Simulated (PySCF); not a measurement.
C2HCl3, SMILES ClC=C(Cl)Cl. Atoms are numbered in the order given.

```xyz
6

Cl     0.3468     2.2486     0.0000
C      0.9163     0.6378     0.0000
C      0.1102    -0.4320     0.0000
Cl    -1.5979    -0.3309     0.0000
Cl     0.7712    -2.0205     0.0000
H      1.9999     0.5134     0.0000
```

Geometry: PBE0-D3(BJ)/def2-SVP.

Method: CAM-B3LYP/def2-TZVP (PySCF).

ESP charges are fitted to the potential on shells at 1.4 to 2.0 van der Waals radii. Atomic charges (e):

```
atom    IAO  Mulliken  Löwdin  meta-Löwdin  ESP fit
----  -----  --------  ------  -----------  -------
Cl1    0.02     -0.04       ?         0.00    -0.03
C2    -0.20     -0.11       ?        -0.14    -0.14
C3    -0.06      0.04   -0.85        -0.02    -0.02
Cl4    0.03     -0.02    0.43         0.01     0.01
Cl5    0.02     -0.04    0.41         0.00    -0.02
H6     0.19      0.17       ?         0.15     0.19
```

Q: What belongs in the gaps? (An estimate is asked for; the answer gives what the named calculation found.)

A: 
- Cl1, Löwdin: 0.40
- C2, Löwdin: -0.54
- H6, Löwdin: 0.14

Computed Mayer and Wiberg (Löwdin basis) orders of the bonds:
| bond | Mayer | Wiberg |
|---|---|---|
| Cl1–C2 | 1.19 | 1.77 |
| C2–C3 | 1.77 | 2.08 |
| C3–Cl4 | 1.21 | 1.77 |
| C3–Cl5 | 1.15 | 1.73 |
| C2–H6 | 0.95 | 0.86 |
